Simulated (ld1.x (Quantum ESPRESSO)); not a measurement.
# Logarithmic derivatives: Bk, PAW

```json
{"Element": "berkelium (Bk)", "Generator": "ld1.x (Quantum ESPRESSO) 7.5", "Type": "PAW", "Functional": "PBE", "Relativity": "scalar-relativistic", "Frozen core": "[Xe] 4f14 5d10", "Valence charge": "19", "Reference configuration": "5f8.5 6s2 6p6 6d0.5 7s2 7p0", "Partial waves": "6s (bound): rcut 2.28, rcutus 2.96 bohr; 7s (bound): rcut 2.28, rcutus 2.96 bohr; 6p (bound): rcut 2.96, rcutus 3.76 bohr; 7p (bound, empty): rcut 2.96, rcutus 3.76 bohr; 6d (bound): rcut 3.64, rcutus 4.50 bohr; 6d channel at 0.95 Ry: rcut 3.64, rcutus 4.50 bohr; 5f (bound): rcut 1.08, rcutus 1.22 bohr; 5f channel at 0.95 Ry: rcut 1.08, rcutus 1.22 bohr", "Local potential": "all-electron potential smoothed inside 2.16 bohr (lloc = -1)", "Core correction": "Bessel-smoothed model core, default radius (core density twice the valence density)", "Augmentation charge": "PSQ, inside the norm-conserving radii"}
```

The phase is arctan(r·u′/u) with u = r·R(r), unwrapped; energies in Ry, scanned from -6 to 5 Ry. A pole is an energy at which the radial function vanishes at the test radius. The pseudo phase is shifted by a multiple of π to meet the all-electron one at the reference energy, and phase errors are pseudo minus all-electron; the curves can meet again beyond the range given. Levels narrower than the energy grid can be missing from the lists of poles. n/a: not evaluated, since a narrow level or a reset projector energy made the automatic matching unsafe.

| channel | radius (bohr) | reference energy (Ry) | poles, all-electron | poles, pseudo | unbroken range about the reference energy with phases within 0.05 rad | phase error 1 Ry above the reference energy (rad) |
| --- | --- | --- | --- | --- | --- | --- |
| s | 4.92 | -0.32 | -0.07, 2.16 | -0.07, 2.19 | below 3.3 | +0.008 |
| p | 4.92 | -0.08 | 0.57, 3.10 | 0.56, 2.42 | n/a | n/a |
| d | 4.92 | -0.11 | 0.02, 1.68, 4.53 | 0.02, 1.63, 3.61 | below 2.1 | -0.000 |
| f | 4.92 | -0.41 | 1.30, 3.45 | 1.30, 3.45 | below 4.8 | +0.000 |

The ghost test of this file was not conclusive. Its overlap operator is not positive definite in a basis up to 400 Ry (lowest eigenvalue s -0.01), so the file is unfit for use: the generalised eigenproblem breaks down once the basis is large enough, and its test numbers describe a broken file.

Phases in the d channel:

```
E (Ry)  all-electron  pseudo
 -6.00         1.488   1.488
 -5.48         1.484   1.484
 -4.96         1.479   1.479
 -4.44         1.474   1.474
 -3.92         1.468   1.468
 -3.40         1.460   1.460
 -2.88         1.450   1.450
 -2.36         1.437   1.437
 -1.84         1.419   1.419
 -1.32         1.390   1.390
 -0.80         1.333   1.331
 -0.28         1.018   1.016
  0.24        -1.808  -1.812
  0.76        -3.629  -3.636
  1.28        -4.599  -4.602
  1.80        -4.738  -4.755
  2.32        -4.855  -5.020
  2.84        -5.421  -7.643
  3.36        -7.616  -7.819
  3.88        -7.782  -7.886
  4.40        -7.843  -7.957
  4.92        -7.888  -8.169
```

Cost: the calculation behind this took 1.8 s (wall time) on one thread (processor not recorded).
